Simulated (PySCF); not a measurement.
## Electron correlation in At(3+) (astatine, charge +3)

[Xe] 4f14 5d10 6s2 6p2, high-spin 3P determinant. Calculation: PySCF 2.14, in aug-cc-pwCVDZ-PP with ECP60MDF (6s5p4d1f, 48 functions); a scalar-relativistic core potential. Frozen: 5s2 5p6 5d10; 4 electrons correlated.

| level | correlation energy (mhartree) |
| --- | --- |
| CCSD | -44.55 |
| (T) | -0.36 |
| CCSD(T) | -44.91 |
| CCSDT | -45.00 |

Diagnostics: T1 = 0.0039, D1 = 0.0107, largest double amplitude 0.070.

Question: Is a single reference adequate?

Answer: Yes, within this model without spin-orbit coupling: T1 lies below 0.03 and no double amplitude reaches 0.07.

Spin-orbit coupling is strong in this species, so the high-spin LS determinant is a model state.
